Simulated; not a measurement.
The numbers below are computed, except where a source is named.
Task: Species: Fr. Configuration: [Rn] 7s0.5 7p0.5 (fractional occupations, a model configuration). Level of theory: Dirac Kohn-Sham, SOGGA, spin-unpolarised, spherical densities, point nucleus; open shells are shared between the two j in proportion to 2j + 1 (a radial shooting solver on a logarithmic mesh with Libxc functionals). Some entries of the table are withheld. Estimate them.

orbital,occ.,eigenvalue (eV),<1/r> (bohr^-1)
1s1/2,2,-101178.5,111.6
2s1/2,2,-18490.81,27.88
2p1/2,2,-17794.52,(1)
2p3/2,4,-14885.80,(2)
3s1/2,2,-4560.303,10.19
3p1/2,2,-4245.119,10.09
3p3/2,4,-3585.119,8.396
3d3/2,4,-3076.928,(3)
3d5/2,6,-2939.424,(4)
4s1/2,2,-1103.163,4.350
4p1/2,2,-963.8969,4.238
4p3/2,4,-796.8469,3.653
4d3/2,4,-572.4490,3.466
4d5/2,6,-541.3817,3.340
4f5/2,6,(5),3.043
4f7/2,8,(6),2.996
5s1/2,2,-221.4131,1.876
5p1/2,2,-170.2998,1.760
5p3/2,4,-134.4400,1.545
5d3/2,4,-60.8894,1.300
5d5/2,6,-55.9194,1.254
6s1/2,2,-29.0186,0.7425
6p1/2,2,(7),0.6326
6p3/2,4,(8),0.5463
7s1/2,0.5,-2.4592,0.2267
7p1/2,0.166667,-1.0586,0.1565
7p3/2,0.333333,-0.8664,0.1397
6d3/2,0,-0.6106,0.2128
6d5/2,0,-0.5265,0.1936

Result: 
(1) 2p1/2 <1/r> (bohr^-1): 27.79
(2) 2p3/2 <1/r> (bohr^-1): 21.36
(3) 3d3/2 <1/r> (bohr^-1): 8.299
(4) 3d5/2 <1/r> (bohr^-1): 7.940
(5) 4f5/2 eigenvalue (eV): -247.9329
(6) 4f7/2 eigenvalue (eV): -240.3146
(7) 6p1/2 eigenvalue (eV): -16.3036
(8) 6p3/2 eigenvalue (eV): -11.7084

Time and hardware: the run behind this took 0.23 s of wall time on one thread (processor not recorded).
